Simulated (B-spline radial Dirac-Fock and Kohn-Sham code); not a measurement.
**Magnetic form factor of the 4f shell of Fr³⁵⁺**

System: Fr³⁵⁺ in the configuration [Kr] 4d10 4f6.

Input of the calculation (task.json; shells as n, l, electrons):

```json
{"items": [{
  "Z": 87,
  "q": 35,
  "cfg": [[1, 0, 2], [2, 0, 2], [2, 1, 6], [3, 0, 2], [3, 1, 6], [3, 2, 10], [4, 0, 2], [4, 1, 6], [4, 2, 10], [4, 3, 6]],
  "A": 223,
  "rrms": 5.6951,
  "do": ["scatter"],
  "s": [0.0, 0.05, 0.1, 0.15, 0.2, 0.25, 0.3, 0.35, 0.4, 0.45, 0.5, 0.6, 0.7, 0.8, 0.9, 1.0, 1.1, 1.2, 1.4, 1.6, 1.8, 2.0, 2.5, 3.0, 3.5, 4.0, 5.0, 6.0],
  "pz": [0, 0.1, 0.15, 0.21, 0.3, 0.44, 0.64, 0.93, 1.3, 2.0, 2.8, 4.1, 6.0, 8.6, 13.0, 18.0, 26.0, 38.0, 55.0, 80.0, 120.0],
  "hv_scatter": [2000, 5000, 8047.8, 10000, 17479.3, 200000, 500000, 1000000]
}]}
```

Launch: `python xray_run.py task.json out`

Method: Dirac-Fock orbitals of the configuration average with a finite nucleus. Computed with a radial finite-basis atomic code. ⟨j_K⟩ is the integral of the 4f radial density with the spherical Bessel function j_K(4πsr), s = sin θ/λ.

```
s (Å⁻¹)    ⟨j0⟩    ⟨j2⟩    ⟨j4⟩    ⟨j6⟩
      0  1.0000  0.0000  0.0000  0.0000
   0.05  0.9975  0.0010  0.0000  0.0000
    0.1  0.9901  0.0040  0.0000  0.0000
   0.15  0.9778  0.0088  0.0000  0.0000
    0.2  0.9609  0.0155  0.0001  0.0000
   0.25  0.9396  0.0238  0.0002  0.0000
    0.3  0.9142  0.0337  0.0005  0.0000
   0.35  0.8850  0.0449  0.0008  0.0000
    0.4  0.8524  0.0571  0.0014  0.0000
   0.45  0.8168  0.0702  0.0022  0.0000
    0.5  0.7788  0.0840  0.0033  0.0001
    0.6  0.6970  0.1123  0.0063  0.0002
    0.7  0.6108  0.1403  0.0108  0.0005
    0.8  0.5236  0.1661  0.0168  0.0011
    0.9  0.4385  0.1885  0.0242  0.0019
      1  0.3582  0.2064  0.0330  0.0033
    1.1  0.2844  0.2192  0.0428  0.0051
    1.2  0.2184  0.2268  0.0532  0.0076
    1.4  0.1122  0.2274  0.0742  0.0142
    1.6  0.0392  0.2119  0.0928  0.0231
```

Radial moments of the shell: ⟨r²⟩ = 0.1351, ⟨r⁴⟩ = 0.02957, ⟨r⁶⟩ = 0.009591 in powers of bohr.
